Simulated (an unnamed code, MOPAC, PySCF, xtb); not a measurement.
Torsion N1–Sn2–O3–H6 in H3NOSn (SMILES [NH2][Sn][OH]); at each angle all else is relaxed with GFN2-xTB, and the levels are single points there.
Geometry at 0° (charge 0, multiplicity 1):
```xyz
6

N     -1.194    -0.037     0.178
Sn     0.444    -1.149     0.751
O      1.826    -0.180    -0.385
H     -2.144    -0.161     0.500
H     -1.200     0.735    -0.476
H      1.626     0.553    -0.963
```

```json
[
 {"level": "AM1", "energy at 270° less that at 0° (kJ/mol)": "11.3", "cost": "-"},
 {"level": "PM6", "energy at 270° less that at 0° (kJ/mol)": "18.9", "cost": "-"},
 {"level": "GFN1-xTB", "energy at 270° less that at 0° (kJ/mol)": "3.1", "cost": "-"},
 {"level": "HF/STO-3G", "energy at 270° less that at 0° (kJ/mol)": "46.1", "cost": "-"},
 {"level": "HF/def2-SVP", "energy at 270° less that at 0° (kJ/mol)": "17.7", "cost": "-"},
 {"level": "HF/def2-TZVPP", "energy at 270° less that at 0° (kJ/mol)": "17.0", "cost": "-"},
 {"level": "SVWN5/def2-TZVPP", "energy at 270° less that at 0° (kJ/mol)": "18.8", "cost": "×0.8"},
 {"level": "PBE/def2-TZVPP", "energy at 270° less that at 0° (kJ/mol)": "18.6", "cost": "×1"},
 {"level": "r2SCAN/def2-TZVPP", "energy at 270° less that at 0° (kJ/mol)": "19.1", "cost": "×2"},
 {"level": "r2SCAN-D3(BJ)/def2-TZVPP", "energy at 270° less that at 0° (kJ/mol)": "19.1", "cost": "×2"},
 {"level": "B3LYP/def2-TZVPP", "energy at 270° less that at 0° (kJ/mol)": "17.6", "cost": "×1"},
 {"level": "B3LYP-D4/def2-TZVPP", "energy at 270° less that at 0° (kJ/mol)": "17.9", "cost": "×1"},
 {"level": "PBE0/def2-TZVPP", "energy at 270° less that at 0° (kJ/mol)": "18.5", "cost": "×1"},
 {"level": "M06-2X/def2-TZVPP", "energy at 270° less that at 0° (kJ/mol)": "17.1", "cost": "-"},
 {"level": "MP2/def2-SVP", "energy at 270° less that at 0° (kJ/mol)": "20.8", "cost": "-"},
 {"level": "SCS-MP2/def2-SVP", "energy at 270° less that at 0° (kJ/mol)": "20.6", "cost": "-"},
 {"level": "SCS-MP2/def2-TZVPP", "energy at 270° less that at 0° (kJ/mol)": "19.2", "cost": "-"},
 {"level": "CCSD/def2-SVP", "energy at 270° less that at 0° (kJ/mol)": "19.9", "cost": "-"},
 {"level": "CCSD/def2-TZVPP", "energy at 270° less that at 0° (kJ/mol)": "18.6", "cost": "-"},
 {"level": "MP2/CBS(def2-TZVPP, def2-QZVPP) + ΔCCSD(T)/def2-TZVPP", "energy at 270° less that at 0° (kJ/mol)": "17.5", "cost": "×10"}
]
```

The rows run from 3.1 (GFN1-xTB) to 46.1 kJ/mol (HF/STO-3G). The dispersion term adds 0.0 in r2SCAN-D3(BJ), 0.2 in B3LYP-D4. The 6 functionals in def2-TZVPP without D3 or D4 span 2.0, from M06-2X to r2SCAN.

On the grid 0° to 330°, 270° is the highest and 0° the lowest point at MP2/CBS(def2-TZVPP, def2-QZVPP) + ΔCCSD(T)/def2-TZVPP.

Frozen-core correlation. Filled d and f shells under p-block atoms count as core. CBS(a, b) extrapolates the correlation energy as X⁻³ and adds the Hartree–Fock energy of set b. Rows in STO-3G carry no dispersion term and start afresh at each structure; the Pople sets are all-electron and without relativity. The state reached by AM1, PM6 isn't checked.

The values were computed with the unnamed code; MOPAC for AM1, PM6 (differences of heats of formation); PySCF for M06-2X, STO-3G rows, the dispersion terms; xtb for the GFN methods.  In def2 rows elements past Kr take small-core potentials, without spin–orbit coupling.

Costs are rough ratios of core time to PBE/def2-TZVPP (about 2.8 s over the structures, on one shared machine); a dash marks a level with no comparable run of its own.
